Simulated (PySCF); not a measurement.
Several orderings of computed values.

All species are isolated and taken at one optimised geometry, non-relativistic unless stated. Electronic properties by PySCF.

The conformers computed, where there is a choice (atom-mapped SMILES and torsion angles):
- `[CH2:1]=[C:2]([CH3:3])[P:4]([CH3:5])[CH2:6][PH2:7]`: C1–C2–P4–C5 150°, C2–P4–C6–P7 73°, H–P7–C6–P4 -49°, H–P7–C6–P4 43°
- `[CH2:1]=[CH:2][O:3][CH2:4][CH:5]([Cl:6])[Cl:7]`: C1–C2–O3–C4 1°, C2–O3–C4–C5 -179°, O3–C4–C5–Cl6 169°
- `[CH3:1][CH2:2][NH:3][C@@H:4]([CH3:5])[CH:6]([F:7])[F:8]`: C1–C2–N3–C4 173°, C2–N3–C4–C5 77°, N3–C4–C6–F7 63°
- `[Cl:1][CH:2]([Cl:3])[CH:4]1[CH2:5][O:6][CH2:7]1`: Cl1–C2–C4–C5 167°
- `[CH2:1]=[C:2]1[CH2:3][C@@:4]1([CH3:5])[CH2:6][CH3:7]`: C3–C4–C6–C7 -76°
- `[CH2:1]=[CH:2][CH2:3][CH:4]=[C:5]([CH3:6])[CH3:7]`: C1–C2–C3–C4 -117°, C2–C3–C4–C5 -108°
- `[CH3:1][C:2]#[C:3]/[CH:4]=[N:5]\[SiH2:6][C:7]#[N:8]`: C4–N5–Si6–C7 4°
- `[CH2:1]=[C:2]([CH2:3][Cl:4])[C:5]([NH2:6])=[O:7]`: C1–C2–C3–Cl4 100°, C1–C2–C5–N6 -41°, H–N6–C5–C2 -178°, H–N6–C5–C2 -10°
- `[CH2:1]=[CH:2][CH2:3]/[C:4]([CH3:5])=[CH:6]/[CH3:7]`: C1–C2–C3–C4 116°, C2–C3–C4–C5 -73°
- `[CH2:1]=[C:2]([CH3:3])[C:4](=[CH2:5])[CH2:6][CH3:7]`: C1–C2–C4–C5 175°, C2–C4–C6–C7 -76°
- `[CH2:1]=[CH:2][O:3][Si@:4]([NH2:5])([OH:6])[SiH3:7]`: C1–C2–O3–Si4 -7°, C2–O3–Si4–N5 179°, H–N5–Si4–O3 179°, H–N5–Si4–O3 44°, H–O6–Si4–O3 57°
- `[CH3:1][S:2][C:3]1=[CH:4][CH2:5]1`: C1–S2–C3–C4 180°

The conformers of `C=NC[SiH2][SiH](O)O` aren't listed.

Question: Rank by HOMO energy, lowest first (PBE0/def2-SVPD at GFN2-xTB geometries).
A. `C=C1C[C@@]1(C)CC`
B. `C=CCC=C(C)C`
C. `CCN[C@@H](C)C(F)F`
D. `C=COCC(Cl)Cl`
E. `ClC(Cl)C1COC1`
F. `C=NC[SiH2][SiH](O)O`
G. `C=C(C)P(C)CP`

Answer: E (-7.74 eV), F (-7.51 eV), A (-7.40 eV), D (-7.24 eV), C (-6.90 eV), B (-6.76 eV), G (-6.66 eV).

Question: Rank by lowest singlet excitation, highest first (TDDFT PBE0/def2-SVPD at GFN2-xTB geometries).
A. `C=C(CCl)C(N)=O`
B. `ClC(Cl)C1COC1`
C. `C=CC/C(C)=C/C`
D. `[C@@]1(CC1=C)(CC)C`
E. `CC#C/C=N\[SiH2]C#N`
F. `C=C(C)P(C)CP`

Answer: B (6.49 eV), D (6.33 eV), C (5.89 eV), F (5.13 eV), A (4.83 eV), E (3.89 eV).

By how much do the two ends of that ranking differ?

By 2.60 eV, between `ClC(Cl)C1COC1` and `CC#C/C=N\[SiH2]C#N`.

Question: Rank by dipole moment, highest first (PBE0/def2-SVPD at GFN2-xTB geometries).
A. `C=CO[Si@](N)(O)[SiH3]`
B. `ClC(Cl)C1COC1`
C. `C=CC/C(C)=C/C`
D. `CCN[C@@H](C)C(F)F`
E. `C=C(C)C(=C)CC`

Answer: D (2.01 D), A (1.35 D), B (0.55 D), C (0.34 D), E (0.06 D).

By how much do the two ends of that ranking differ?

By 1.95 D, between `CCN[C@@H](C)C(F)F` and `C=C(C)C(=C)CC`.

Question: Rank by lowest triplet excitation (Tamm–Dancoff), lowest first (TDA PBE0/def2-SVPD at GFN2-xTB geometries).
A. `C=CCC=C(C)C`
B. `CC#C/C=N\[SiH2]C#N`
C. `C(C(C)=C)(=C)CC`
D. `C=C(CCl)C(N)=O`

Answer: C (3.23 eV), B (3.34 eV), D (3.96 eV), A (4.26 eV).

Question: Rank by smallest rotational constant, highest first (GFN2-xTB).
A. `C=CC/C(C)=C/C`
B. `C=C(C)C(=C)CC`
C. `CSC1CC=1`
D. `C(C(C(=O)N)=C)Cl`
E. `C=C(C)P(C)CP`
F. `ClC(Cl)C1COC1`
G. `C=COCC(Cl)Cl`
H. `C=C1C[C@@]1(C)CC`

Answer: C (2.239 GHz), H (1.669 GHz), B (1.524 GHz), D (1.292 GHz), A (1.216 GHz), E (1.006 GHz), F (0.908 GHz), G (0.754 GHz).

Question: Rank by static isotropic polarisability, lowest first (PBE0/def2-SVPD at GFN2-xTB geometries).
A. `C1([C@](C)(CC)C1)=C`
B. `CC#C/C=N\[SiH2]C#N`
C. `CCN[C@@H](C)C(F)F`
D. `C=C(C)P(C)CP`

Answer: C (73.3 au), A (84.1 au), B (94.7 au), D (112.8 au).

Give the two extremes of that set as polarisability volumes in Å³.

`CCN[C@@H](C)C(F)F`: 10.86 Å³; `C=C(C)P(C)CP`: 16.72 Å³.

Cost: 13 timed runs behind this (inputs of 11 to 19 atoms) needed 23 to 93 s of wall time each (median 41 s), on one thread of various Arm Neoverse and Intel Xeon processors (where recorded). Some hosts were shared with other jobs.
